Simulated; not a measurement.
Ionisation of the radium ion Ra53+, [Ar] 3d10 4s2 4p5, to [Ar] 3d10 4s2 4p4 as the strength of local exchange is varied. All-electron calculation, scalar-relativistic Kohn-Sham, Slater X-alpha exchange (alpha = 2/3 is LDA exchange), no correlation, spin-polarised, spherical densities, point nucleus; open shells are filled with parallel spins first (spin-orbit coupling, left out, can overturn this in heavy ions). Program: a radial shooting solver on a logarithmic mesh with Libxc functionals.

alpha  E(Ra53+) (hartree)  exchange (hartree)  IE (eV)  -e of the level emptied (eV)  <r> of it (bohr)
0.667         -22822.8117           -302.5819   3290.2                   3258.2 (4p)            0.3226
0.698         -22837.0156           -316.7909   3294.5                   3262.7 (4p)            0.3224
0.716         -22845.2661           -325.0472   3297.0                   3265.2 (4p)            0.3223
0.743         -22857.6460           -337.4399   3300.8                   3269.1 (4p)            0.3220
0.91          -22934.3297           -414.3098   3324.2                   3293.1 (4p)            0.3208
0.936         -22946.2858           -426.3115   3327.8                   3296.8 (4p)            0.3206

NIST Atomic Spectra Database: 3224 eV (theoretical). The central value is not met in this range of alpha. Open shells are spherical and high-spin; term and fine-structure splittings are not resolved. Spin-orbit splitting is averaged out at the scalar-relativistic level.

Cost: 12 timed runs behind this took 0.21 to 0.27 s of wall time each (median 0.24 s), on one thread (processor not recorded).
